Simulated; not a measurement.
The gradient vanishes at this geometry of H9Si4 (point group C1).

```xyz
13

Si    -0.0806     2.4366     0.0849
Si     0.0975     0.2224    -0.6434
Si    -1.7990    -1.0455    -0.0373
Si     2.0711    -0.7511     0.1941
H     -1.2444     3.1725    -0.4779
H     -0.0892     2.5721     1.5658
H      0.1807     0.2482    -2.1304
H     -1.9145    -1.0964     1.4410
H     -1.6945    -2.4353    -0.5516
H     -3.0290    -0.4264    -0.5894
H      2.1863    -2.1589    -0.2615
H      3.2633    -0.0011    -0.2723
H      2.0526    -0.7369     1.6779
```
Charge 0, spin multiplicity 2.

Q: Minimum or saddle, according to B3LYP (VWN5)/def2-TZVP, unrestricted?

A: Minimum. Harmonic wavenumbers (cm⁻¹): 77, 88, 90, 97, 107, 117, 336, 427, 429, 438, 442, 465 (the lowest ones). At this point <S²> = 0.75.
